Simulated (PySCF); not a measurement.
Several species in one continuum solvent.

Computed with PySCF at wB97X-D/pcSseg-2, non-relativistic, each on one gas-phase PBE0-D3(BJ)/def2-TZVP geometry that isn't relaxed in the solvent. The solvent is an IEF-PCM continuum (van der Waals radii × 1.2). The model holds no explicit solvent molecules, cavitation or dispersion. Spin–orbit coupling is left out although an atom past zinc is present.

Question: Order them by E(solvent) − E(gas) in chloroform (ε = 4.711), most negative first (kJ/mol).
A. Me2Se, `C[Se]C`
B. `[AlH4-]`
C. `c1ccccc1`
D. `[BH4-]`
E. `[O:1]=[P:2]([OH:3])([OH:4])[OH:5]` with O1–P2–O3–H 46°, O1–P2–O4–H 24°, O1–P2–O5–H -179°
F. `P` (PH3)

Answer: D (-213.2), B (-190.8), E (-47.4), A (-9.0), C (-7.7), F (-3.3).

| SMILES | charge | ΔE (kJ/mol) | polarisation term (kJ/mol) | HOMO shift (eV) | dipole gas (D) | dipole solvent (D) | atoms |
| --- | --- | --- | --- | --- | --- | --- | --- |
| [BH4-] | -1 | -213.2 | -214.6 | -4.44 | – | – | 5 |
| [AlH4-] | -1 | -190.8 | -193.3 | -4.06 | – | – | 5 |
| O=P(O)(O)O | 0 | -47.4 | -51.7 | -0.18 | 3.32 | 3.90 | 8 |
| C[Se]C | 0 | -9.0 | -10.1 | -0.07 | 1.57 | 2.01 | 9 |
| c1ccccc1 | 0 | -7.7 | -8.4 | -0.02 | 0.00 | 0.00 | 12 |
| P | 0 | -3.3 | -3.6 | +0.07 | 0.79 | 0.98 | 4 |

The ions come first: each gains 190.8 kJ/mol or more, the neutral species gain 47.4 at most. The polarisation term is half the interaction of the solute with the induced surface charges. No dipole is given for ions, as it depends on the origin.

The pairwise dispersion term of wB97X-D wasn't added to the energies; at a given geometry it leaves orbitals and properties as they are.

Run times: 12 timed runs behind this (wB97X-D/pcSseg-2 NMR shielding; inputs of 4 to 12 atoms) needed 1.5 to 43 s of wall time each (median 11 s), on one thread of Intel Xeon at 2.3 GHz. The hosts were shared with other jobs.
